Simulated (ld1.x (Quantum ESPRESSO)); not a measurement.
**Building the TM potential for silver (LDA (PZ), fully relativistic).**

| Quantity | Value |
| --- | --- |
| Element | silver (Ag) |
| Generator | ld1.x (Quantum ESPRESSO) 7.5 |
| Type | norm-conserving Troullier–Martins (Kleinman–Bylander form) |
| Functional | LDA (PZ) |
| Relativity | fully relativistic |
| Frozen core | [Ar] 3d10 4s2 |
| Valence charge | 17 |
| Reference configuration | 4p6 4d10 5s1 5p0 |
| Partial waves | 4p (bound): rc 1.15 bohr; 4d (bound): rc 1.25 bohr; 5s (bound): rc 2.25 bohr |
| Local potential | the s channel |
| Core correction | Bessel-smoothed model core, default radius (core density twice the valence density) |

Open shells are filled in proportion to 2j + 1 (rel_dist='average').

All-electron outer shells of the reference configuration (LDA (PZ), scalar-relativistic, ld1.x):

```tsv
shell	level (eV)	outermost node (bohr)	outermost maximum (bohr)
3d	-358.91	–	0.27
4s	-95.08	0.44	0.82
4p	-58.67	0.44	0.87
4d	-7.66	0.43	1.04
5s	-4.72	1.11	2.49
5p	-0.85	1.25	3.67
```

Problem. Does the generator finish with these settings?

Solution. Yes, a potential is produced.

Problem. Estimate the cutoffs (Ry, on a coarse ladder) from which the occupation-weighted sum of valence levels, in a spherical-Bessel basis at the reference potential, stays within 10 and 1 mRy of its value at 400 Ry.

Solution. 140 Ry and 160 Ry.

Problem. What does a ghost test show?

Solution. No extra level below or beside the all-electron valence levels (p1/2, p3/2, d3/2, d5/2, s, f tested).

Problem. Which valence shell sets the plane-wave cutoff?

Solution. 4p: its level needs 140 Ry to come within 1 mRy, against 80 Ry for 4d.

Problem. Tests: 4p6 4d10 5s0 5p0; 4p6 4d9 5s0 5p0; 4p6 4d8 5s0 5p0; 4p6 4d9 5s1 5p1; 4p6 4d9 5s1 5p0; 4p5 4d10 5s1 5p0; 4p6 4d7 5s0 5p0. Which has the largest error in its energy relative to the reference configuration, and how large is it?

Solution. 4p6 4d7 5s0 5p0, with -1043 meV (all-electron minus pseudo) on +118.84 eV.

Cost: the calculation behind this took 1.5 s (wall time) on one thread (processor not recorded).
